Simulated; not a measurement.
Reactions of H$_{2}$MgO, SMILES `[OH][MgH]`.

Calculated with an electronic-structure code (gas phase, PBE0-D4/def2-TZVP geometries, no zero-point term in ΔE). CCSD(T)/CBS is the MP2 limit (def2-TZVPP, def2-QZVPP) plus CCSD(T) − MP2 in def2-TZVPP, frozen cores. This one scheme is used for every species. DFT in def2-TZVPP. B3LYP here is the variant with VWN-RPA as its local correlation; programs differ in this. For Br, Mg outer-core shells are correlated without core-valence functions, which leaves a few kJ/mol of doubt a bond. Scalar relativity is left out up to krypton. One conformer a species, not always the lowest.

```tsv
reaction	B3LYP-D4 (kJ/mol)	CCSD/CBS(def2) (kJ/mol)	r2SCAN-D4 (kJ/mol)	PBE-D4 (kJ/mol)
`[OH][MgH]` + silanol → `[MgH][O][SiH3]` + H₂O	-36	-40	-36	-35
`[OH][MgH]` + HBr → `[MgH][Br]` + H₂O	-88	-91	-93	-90
`[OH][MgH]` + HCl → `[MgH][Cl]` + H₂O	-81	-82	-84	-82
`[OH][MgH]` + NH₃ → `[NH2][MgH]` + H₂O	67	67	68	62
`[OH][MgH]` + `CO[CH2][AlH][CH3]` → `C[O][Mg][OH]` + `[CH3][AlH][CH3]`	-208	-224	-214	-197
```

(1) Give the CCSD(T)/CBS values in the same order. (Best estimate.)

Largest T1 diagnostic: 0.011, for `C[O][Mg][OH]`.

Results:

(1) The program gave: -41, -90, -81, 66, -220 kJ/mol.

Wall-clock times of runs on species here (2 to 14 atoms): PBE0-D4/def2-TZVPP single point (13 runs), 0.2 to 3.7 s each; PBE0-D4/def2-TZVP vibrational analysis (13 runs), 0.8 s to 3.9 min each. They ran on 2 to 4 threads of AMD EPYC 7R13 or Arm Neoverse V1 (where recorded). Some hosts were shared, so the times are rough. The program was a development build.
